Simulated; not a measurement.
The numbers below are computed, except where a source is named.
Rb3+, configuration [Ar] 3d10 4s2 4p2 4d2 (not the ground configuration). Level of theory: scalar-relativistic Kohn-Sham, PBE, spin-unpolarised, spherical densities, finite nucleus; Fermi nuclear charge, rms radius 4.2036 fm (a radial shooting solver on a logarithmic mesh with Libxc functionals).

Normalised radial functions P(r) = r R(r), r in bohr:

```
   r/bohr * 4p (the largest magnitude, 0.914, reaches the edge; | marks zero)
 0.006029                             *
 0.007914                             *
  0.01039                             |*
  0.01363                             |*
   0.0179                             |*
  0.02349                             | *
  0.03083                             |  *
  0.04047                             |    *
  0.05312                             |     *
  0.06973                             |       *
  0.09153                             |       *
   0.1192                             |      *
   0.1564                             |   *
   0.2053                           * |
   0.2695                    *        |
   0.3538                *            |
   0.4643                  *          |
   0.6095                           * |
      0.8                             |           *
     1.05                             |                      *
    1.378                             |                          *
    1.795                             |                     *
    2.356                             |            *
    3.092                             |    *
    4.059                             |*
    5.327                             *
    6.993                             *
```

4p: eigenvalue -50.569 eV, 2 radial nodes at r = 0.187, 0.636 bohr, <r> = 1.54 bohr, 90 % of the charge inside 2.26 bohr.

Run time: the run behind this needed 0.1 s of wall time on one thread (processor not recorded).
